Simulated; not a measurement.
Values are calculated unless marked as measured or tabulated.
Species: U22+. Configuration: [Xe] 4f14 5d2 (the NIST ground configuration). Level of theory: scalar-relativistic Kohn-Sham, r2SCAN, spin-polarised, spherical densities, finite nucleus; open shells are filled with parallel spins first (spin-orbit coupling, left out, can overturn this in heavy ions); meta-GGA in the generalised Kohn-Sham scheme; Fermi nuclear charge, rms radius 5.8571 fm (a radial shooting solver on a logarithmic mesh with Libxc functionals).

Normalised radial functions P(r) = r R(r), r in bohr:

| r | 5s up | 5p down | 5d down |
|---|---|---|---|
| 0.0006267 | 0.1140 | 0.0027 | 0.0000 |
| 0.0009349 | 0.1484 | 0.0052 | 0.0000 |
| 0.001395 | 0.1893 | 0.0099 | 0.0001 |
| 0.002081 | 0.2346 | 0.0186 | 0.0002 |
| 0.003079 | 0.2767 | 0.0344 | 0.0006 |
| 0.004593 | 0.3032 | 0.0635 | 0.0017 |
| 0.006853 | 0.2887 | 0.1138 | 0.0049 |
| 0.01022 | 0.1986 | 0.1944 | 0.0135 |
| 0.01525 | 0.0061 | 0.3053 | 0.0361 |
| 0.02275 | -0.2619 | 0.4146 | 0.0902 |
| 0.03394 | -0.4520 | 0.4245 | 0.2032 |
| 0.05063 | -0.2946 | 0.1850 | 0.3874 |
| 0.07554 | 0.2827 | -0.3140 | 0.5599 |
| 0.1127 | 0.6410 | -0.6081 | 0.4567 |
| 0.1681 | -0.0692 | -0.0312 | -0.1537 |
| 0.2508 | -0.9164 | 0.8362 | -0.7876 |
| 0.3741 | 0.0347 | 0.2584 | -0.3471 |
| 0.5582 | 1.4630 | -1.2193 | 0.9548 |
| 0.8327 | 1.0807 | -1.2352 | 1.3031 |
| 1.242 | 0.2086 | -0.3307 | 0.5012 |
| 1.853 | 0.0076 | -0.0190 | 0.0488 |

5s up: eigenvalue -776.58 eV, 4 radial nodes at r = 0.0154, 0.0634, 0.164, 0.371 bohr, <r> = 0.641 bohr, 90 % of the charge inside 0.897 bohr. 5p down: eigenvalue -659.16 eV, 3 radial nodes at r = 0.0596, 0.170, 0.401 bohr, <r> = 0.700 bohr, 90 % of the charge inside 0.982 bohr. 5d down (empty): eigenvalue -533.64 eV, 2 radial nodes at r = 0.155, 0.419 bohr, <r> = 0.768 bohr, 90 % of the charge inside 1.09 bohr.

Run time: the calculation behind this took 0.24 s of wall time on one thread (processor not recorded).
